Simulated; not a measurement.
Si4O4. Charge 0, multiplicity 1. Geometry B3LYP-D4/def2-SVP, basis def2-TZVP.

```xyz
8

Si   -1.6091    1.5202    0.3895
Si    1.6086   -0.7332   -1.3882
Si   -1.4357   -1.6570   -0.4957
Si    1.4362    0.8699    1.4942
O    -0.1044    1.4449    1.1383
O     0.1044   -1.4444   -1.1387
O    -1.8439   -0.0830   -0.0637
O     1.8439    0.0826    0.0643
```

| run | HOMO (eV) | LUMO (eV) |
| --- | --- | --- |
| A | -6.86 | -2.52 |
| B | -6.08 | -3.15 |
| C | -5.67 | -3.15 |
| D | -8.11 | -1.39 |
| E | -6.04 | -3.29 |
| F | -5.83 | -3.35 |

The structure comes from a short search, and lower isomers may exist.

Q: The runs used B97M-V, BLYP, CAM-B3LYP, PBE, PBE0, r2SCAN. Estimate which is which.

A: A PBE0 (25 % exact exchange); B B97M-V (0 % exact exchange); C BLYP (0 % exact exchange); D CAM-B3LYP (range-separated); E r2SCAN (0 % exact exchange); F PBE (0 % exact exchange). Exact exchange lowers occupied and raises empty levels; among semilocal functionals meta-GGAs tend to open the gap a little, and such runs are hard to tell apart. The gap grows from 2.48 eV (PBE) to 6.72 eV (CAM-B3LYP). The restricted singlet is unstable towards broken spin symmetry in Hartree–Fock (as tested in another run); at PBE0-D4/def2-TZVP, B97M-V/def2-TZVP, BLYP-D4/def2-TZVP, CAM-B3LYP-D4/def2-TZVP and others this wasn't settled.

Time and hardware: 6 timed runs behind this (inputs of 8 atoms) needed 3.6 to 13 s of wall time each (median 7 s), on 4 threads of Arm Neoverse V2. Of these: BLYP-D4/def2-TZVP single point, 3.6 s; PBE0-D4/def2-TZVP single point, 7 s; CAM-B3LYP-D4/def2-TZVP single point, 9 s; B97M-V/def2-TZVP single point, 13 s. This isn't a like-for-like benchmark. The hosts were shared, and the program was a development build.
